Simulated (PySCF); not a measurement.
PySCF input (HF/def2-TZVPD):

```python
from pyscf import gto, scf, dft

mol = gto.M(
    atom='''
    C    -2.35417190    0.07608942   -0.07374204
    C    -1.13845496    0.18525793    0.47864528
    C     0.10161686   -0.69758492    0.18502119
    C     1.30038884    0.05204366   -0.18558989
    N     2.22369139    0.68716770   -0.46635726
    H    -2.33933676   -0.74094104   -0.83540601
    H    -0.91162219    0.93051683    1.25082103
    H    -0.14448421   -1.38124696   -0.63127198
    H     0.37333025   -1.31333932    1.05435056
    ''',
    basis='def2-tzvpd',
    charge=-1,
    spin=0,
    verbose=4,
)

mf = scf.RHF(mol).density_fit(auxbasis='def2-universal-jkfit')
mf.conv_tol = 1e-9
mf.max_cycle = 100
mf.max_memory = 1500
mf.kernel()
if not mf.converged:
    mf = mf.newton()
    mf.kernel(mf.make_rdm1())
mf.analyze()
```

Output:

```
PySCF version 2.14.0

[INPUT] verbose = 4
[INPUT] num. atoms = 9
[INPUT] num. electrons = 36
[INPUT] charge = -1
[INPUT] spin (= nelec alpha-beta = 2S) = 0
[INPUT] symmetry False subgroup None
[INPUT] Mole.unit = angstrom
[INPUT] Symbol           X                Y                Z      unit          X                Y                Z       unit  Magmom
[INPUT]  1 C     -2.354171900000   0.076089420000  -0.073742040000 AA   -4.448740141147   0.143788164777  -0.139352259467 Bohr   0.0
[INPUT]  2 C     -1.138454960000   0.185257930000   0.478645280000 AA   -2.151368079553   0.350086750104   0.904508490016 Bohr   0.0
[INPUT]  3 C      0.101616860000  -0.697584920000   0.185021190000 AA    0.192028035038  -1.318244447427   0.349639376341 Bohr   0.0
[INPUT]  4 C      1.300388840000   0.052043660000  -0.185589890000 AA    2.457378763041   0.098348263920  -0.350714063588 Bohr   0.0
[INPUT]  5 N      2.223691390000   0.687167700000  -0.466357260000 AA    4.202167712653   1.298558754647  -0.881287497603 Bohr   0.0
[INPUT]  6 H     -2.339336760000  -0.740941040000  -0.835406010000 AA   -4.420705789527  -1.400175640050  -1.578688561716 Bohr   0.0
[INPUT]  7 H     -0.911622190000   0.930516830000   1.250821030000 AA   -1.722716268176   1.758421962998   2.363709177546 Bohr   0.0
[INPUT]  8 H     -0.144484210000  -1.381246960000  -0.631271980000 AA   -0.273035586224  -2.610178464788  -1.192931152312 Bohr   0.0
[INPUT]  9 H      0.373330250000  -1.313339320000   1.054350560000 AA    0.705491926515  -2.481851623423   1.992433797682 Bohr   0.0

nuclear repulsion = 131.219735826461
number of shells = 85
number of NR pGTOs = 304
number of NR cGTOs = 221
basis = def2-tzvpd
ecp = {}

******** <class 'pyscf.df.df_jk.DFRHF'> ********
method = DFRHF
initial guess = minao
damping factor = 0
level_shift factor = 0
DIIS = <class 'pyscf.scf.diis.CDIIS'>
diis_start_cycle = 1
diis_space = 8
diis_damp = 0
SCF conv_tol = 1e-09
SCF conv_tol_grad = None
SCF max_cycles = 100
direct_scf = False
Set gradient conv threshold to 3.16228e-05
Initial guess from minao.
******** <class 'pyscf.df.df.DF'> ********
auxbasis = def2-universal-jkfit
init E= -208.864995675654
  HOMO = -0.184732190321107  LUMO = 0.0530930614208834  gap/eV = 6.47155
cycle= 1 E= -208.106625406724  delta_E= 0.758  |g|= 0.613  |ddm|=  2.6
  HOMO = -0.0284467410746103  LUMO = 0.170912430290585  gap/eV = 5.42484
cycle= 2 E= -208.169567207246  delta_E= -0.0629  |g|= 0.507  |ddm|= 2.35
  HOMO = -0.0880172342769256  LUMO = 0.186714389718929  gap/eV = 7.47583
cycle= 3 E= -208.226820897505  delta_E= -0.0573  |g|= 0.0812  |ddm|= 0.882
  HOMO = -0.110533679798046  LUMO = 0.188174612714306  gap/eV = 8.12827
cycle= 4 E= -208.229838726151  delta_E= -0.00302  |g|= 0.036  |ddm|= 0.283
  HOMO = -0.10260375343276  LUMO = 0.187507829319074  gap/eV = 7.89434
cycle= 5 E= -208.230339450756  delta_E= -0.000501  |g|= 0.00997  |ddm|= 0.135
  HOMO = -0.104272834243218  LUMO = 0.187244486284577  gap/eV = 7.93259
cycle= 6 E= -208.230420160355  delta_E= -8.07e-05  |g|= 0.00367  |ddm|= 0.0704
  HOMO = -0.104694668886175  LUMO = 0.187372222373156  gap/eV = 7.94754
cycle= 7 E= -208.23043199713  delta_E= -1.18e-05  |g|= 0.0018  |ddm|= 0.0344
  HOMO = -0.104953547097033  LUMO = 0.187435516666071  gap/eV = 7.95631
[...]
cycle= 12 E= -208.230434256531  delta_E= -4.56e-10  |g|= 7.78e-06  |ddm|= 0.000285
  HOMO = -0.105074035022369  LUMO = 0.187452347737242  gap/eV = 7.96005
Extra cycle  E= -208.230434256584  delta_E= -5.24e-11  |g|= 5.03e-06  |ddm|= 2.52e-05
converged SCF energy = -208.230434256584
**** SCF Summaries ****
Total Energy =                        -208.230434256583663
Nuclear Repulsion Energy =             131.219735826461346
One-electron Energy =                 -547.009949631435916
Two-electron Energy =                  207.559779548390878
Two-electron Coulomb Energy =          236.405387560455637
DFT Exchange-Correlation Energy =      -28.845608012064758
HOMO-LUMO gap [eV] =                     7.960048322306053
**** MO energy ****
MO #1   energy= -15.4208250796891  occ= 2
MO #2   energy= -11.13162601072    occ= 2
MO #3   energy= -11.1107605094842  occ= 2
MO #4   energy= -11.0242139106442  occ= 2
MO #5   energy= -10.9826100354691  occ= 2
MO #6   energy= -1.07574025055481  occ= 2
MO #7   energy= -0.898353066251865 occ= 2
MO #8   energy= -0.762767140111805 occ= 2
MO #9   energy= -0.54757670974361  occ= 2
MO #10  energy= -0.526253998413341 occ= 2
MO #11  energy= -0.460306904393143 occ= 2
MO #12  energy= -0.415230816236851 occ= 2
MO #13  energy= -0.397738067472746 occ= 2
MO #14  energy= -0.319271953719142 occ= 2
MO #15  energy= -0.314848000129732 occ= 2
MO #16  energy= -0.303398834388697 occ= 2
MO #17  energy= -0.148598451343368 occ= 2
MO #18  energy= -0.105074035022369 occ= 2
MO #19  energy= 0.187452347737242  occ= 0
MO #20  energy= 0.222267741336111  occ= 0
MO #21  energy= 0.232622727916929  occ= 0
MO #22  energy= 0.242156349955491  occ= 0
MO #23  energy= 0.280133353790453  occ= 0
MO #24  energy= 0.290137084493803  occ= 0
MO #25  energy= 0.308562862961949  occ= 0
MO #26  energy= 0.31750551603017   occ= 0
MO #27  energy= 0.327531394260246  occ= 0
MO #28  energy= 0.337797323998449  occ= 0
MO #29  energy= 0.346084364548877  occ= 0
MO #30  energy= 0.360333765081397  occ= 0
MO #31  energy= 0.366114798178244  occ= 0
MO #32  energy= 0.373701397176317  occ= 0
MO #33  energy= 0.375270168520572  occ= 0
MO #34  energy= 0.399976783733759  occ= 0
MO #35  energy= 0.415617496104135  occ= 0
MO #36  energy= 0.416846685698632  occ= 0
MO #37  energy= 0.439665862767205  occ= 0
MO #38  energy= 0.454420166984305  occ= 0
MO #39  energy= 0.464464557630652  occ= 0
MO #40  energy= 0.471710915236646  occ= 0
MO #41  energy= 0.477120480849964  occ= 0
MO #42  energy= 0.49078120410443   occ= 0
MO #43  energy= 0.497723018120987  occ= 0
MO #44  energy= 0.511913525520896  occ= 0
MO #45  energy= 0.518239149249675  occ= 0
MO #46  energy= 0.52313909391077   occ= 0
MO #47  energy= 0.537638497016829  occ= 0
MO #48  energy= 0.544157013061278  occ= 0
MO #49  energy= 0.562903281496332  occ= 0
MO #50  energy= 0.564479820458124  occ= 0
MO #51  energy= 0.580867622214579  occ= 0
MO #52  energy= 0.58945089689738   occ= 0
MO #53  energy= 0.599515020007333  occ= 0
MO #54  energy= 0.616064286053432  occ= 0
MO #55  energy= 0.624923794784015  occ= 0
MO #56  energy= 0.627026343237385  occ= 0
MO #57  energy= 0.644038668633844  occ= 0
MO #58  energy= 0.661063382228616  occ= 0
MO #59  energy= 0.663806214830508  occ= 0
MO #60  energy= 0.675298299824235  occ= 0
MO #61  energy= 0.685273772838533  occ= 0
MO #62  energy= 0.700944300418096  occ= 0
MO #63  energy= 0.707801547513414  occ= 0
MO #64  energy= 0.725824643535931  occ= 0
MO #65  energy= 0.738138638305731  occ= 0
MO #66  energy= 0.750560387711149  occ= 0
MO #67  energy= 0.763475760964319  occ= 0
MO #68  energy= 0.771670825700234  occ= 0
MO #69  energy= 0.786352012914073  occ= 0
MO #70  energy= 0.800935299595371  occ= 0
MO #71  energy= 0.803520427803153  occ= 0
MO #72  energy= 0.817389992162655  occ= 0
MO #73  energy= 0.830248320996464  occ= 0
MO #74  energy= 0.834972932559474  occ= 0
MO #75  energy= 0.864889452007839  occ= 0
MO #76  energy= 0.867470379193971  occ= 0
MO #77  energy= 0.90301826847898   occ= 0
MO #78  energy= 0.926789337480537  occ= 0
MO #79  energy= 0.935259759102081  occ= 0
MO #80  energy= 0.952062332614396  occ= 0
MO #81  energy= 0.959370555018884  occ= 0
MO #82  energy= 0.974699472986352  occ= 0
MO #83  energy= 0.976658614260635  occ= 0
MO #84  energy= 0.988479583534824  occ= 0
MO #85  energy= 0.996720431495885  occ= 0
MO #86  energy= 1.01184342717051   occ= 0
MO #87  energy= 1.04095356289727   occ= 0
MO #88  energy= 1.05434516210009   occ= 0
MO #89  energy= 1.06625664756706   occ= 0
MO #90  energy= 1.10053053674976   occ= 0
MO #91  energy= 1.12510655252272   occ= 0
MO #92  energy= 1.16249543872533   occ= 0
MO #93  energy= 1.16913147630587   occ= 0
MO #94  energy= 1.21055816088984   occ= 0
MO #95  energy= 1.23494193923343   occ= 0
MO #96  energy= 1.24526603170491   occ= 0
MO #97  energy= 1.25553714661591   occ= 0
MO #98  energy= 1.30042436821548   occ= 0
MO #99  energy= 1.33110355076543   occ= 0
MO #100 energy= 1.3461952778527    occ= 0
MO #101 energy= 1.40345780550945   occ= 0
MO #102 energy= 1.45531787009193   occ= 0
MO #103 energy= 1.47656734478902   occ= 0
MO #104 energy= 1.52074493336289   occ= 0
MO #105 energy= 1.5387145737953    occ= 0
MO #106 energy= 1.61570221718317   occ= 0
MO #107 energy= 1.63415273305282   occ= 0
[...]
```

It need not be the lowest isomer of its formula. Whether it binds its extra electron was not tested at this geometry.
